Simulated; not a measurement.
Values are calculated unless marked as measured or tabulated.
Mean orbital radii <r> (bohr) of neutral dubnium, [Rn] 5f14 6d3 7s2, at several levels of relativity; Dirac values are averaged over j with weights 2j + 1. Spin-unpolarised spherical Kohn-Sham, PBE, point nucleus unless stated (finite: rms radius 5.9599 fm), a radial shooting solver on a logarithmic mesh with Libxc functionals. A level marked "c x" has the speed of light scaled by that factor and shares open shells by 2j + 1; other Dirac levels either fill j = l - 1/2 first or share by 2j + 1.

| shell | non-rel. | Dirac, 2j+1 shares | Dirac, low j first | Dirac, 2j+1 shares, finite nucleus | change of magnitude, last against first (%) |
|---|---|---|---|---|---|
| 4p | 0.3053 | 0.2801 | 0.2801 | 0.2802 | -8.23 |
| 4d | 0.2974 | 0.2929 | 0.2929 | 0.2929 | -1.50 |
| 4f | 0.2769 | 0.2812 | 0.2812 | 0.2812 | +1.53 |
| 5s | 0.6136 | 0.5151 | 0.5151 | 0.5163 | -15.87 |
| 5p | 0.6321 | 0.5841 | 0.5841 | 0.5841 | -7.60 |
| 5d | 0.6796 | 0.6763 | 0.6763 | 0.6762 | -0.50 |
| 6s | 1.367 | 1.111 | 1.111 | 1.114 | -18.53 |
| 5f | 0.8470 | 0.9043 | 0.9053 | 0.9040 | +6.73 |
| 6p | 1.523 | 1.402 | 1.405 | 1.401 | -7.96 |
| 6d | 2.300 | 2.580 | 2.654 | 2.576 | +12.00 |
| 7s | 3.946 | 3.121 | 3.156 | 3.132 | -20.62 |
| 7p (empty) | 5.311 | 5.192 | 5.304 | 5.184 | -2.40 |

Run times: 4 timed runs behind this took 0.12 to 0.2 s of wall time each, on one thread (processor not recorded).
